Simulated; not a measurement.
Reactions of `NCCCF`.

Calculated with an electronic-structure code (gas phase, PBE0-D4/def2-TZVP geometries, no zero-point term in ΔE). CBS: MP2 limit from def2 TZ/QZ plus the TZ coupled-cluster correction, frozen cores. This one scheme is used for every species. Functionals use def2-TZVPP. For Se outer-core shells are correlated without core-valence functions, which leaves a few kJ/mol of doubt a bond. Scalar relativity is left out up to krypton. Each species was taken in one conformer, which may not be the lowest.

```csv
reaction,CCSD(T)/CBS(def2) (kJ/mol)
`NCCCF` + dimethylamine → `CN(C)CCCN` + H–F,-37
`NCCCF` + `NBO` → `NBOCCF` + CH₃NH₂,?
`NCCCF` + `BN` → `BNCCN` + fluoromethane,29
`NCCCF` + `[SiH3][SeH]` → `NC[Se][SiH3]` + `CCF`,-2
`NCCCF` → `CNC(C)F`,?
`NCCCF` → `[CH]F` + `CCN`,371
`NCCCF` + `CB[SiH3]` → `CB([SiH3])CF` + `CCN`,-37
`NCCCF` + `OCF` → `FCCCOCF` + NH₃,-9
`NCCCF` + `[SiH3]CS` → `FCSC[SiH3]` + `CCN`,4
`NCCCF` → `CCNCF`,?
```

Question: Fill in the missing values. (Best estimate.)

Answer: The calculation gave: `NCCCF` + `NBO` → `NBOCCF` + CH₃NH₂: +51.4 kJ/mol; `NCCCF` → `CNC(C)F`: -23.6 kJ/mol; `NCCCF` → `CCNCF`: -7.4 kJ/mol.

Largest T1 diagnostic: 0.018, for `[CH]F`.

Wall-clock times of runs on species here: PBE0-D4/def2-TZVP vibrational analysis (17 runs), 1.2 s to 2.8 min each. They ran on 2 to 4 threads of various AMD EPYC, Arm Neoverse and Intel Xeon processors (where recorded). Some shared hosts; development build.
